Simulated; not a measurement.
Harmonic frequencies (cm⁻¹) at PBE0-D4/def2-TZVP from the program: 77, 150, 187, 249, 283, 391, 510, 556, 689, 782, 821, 874, 933, 1013, 1019, 1047, 1290, 1441, 1670, 2270, 3134, 3152, 3218, 3916.

Each molecule was computed in one conformer, which needn't be the lowest.

(1) Which molecule is it?
A. `CN[Si](F)(F)F`
B. `C=C[SiH](O)Cl`
C. `C[Si](Cl)(Cl)C#N`
D. `CC(=O)O[Si](F)(Cl)Cl`

## Answers

(1) B.

Wall-clock times of runs on species here: PBE0-D4/def2-TZVP vibrational analysis (4 runs), 79 s to 3 min each. They ran on 2 to 4 threads of AMD EPYC 7R13 (where recorded), plus one NVIDIA H100 GPU for 2 of the runs. Some shared hosts and GPUs; development build.
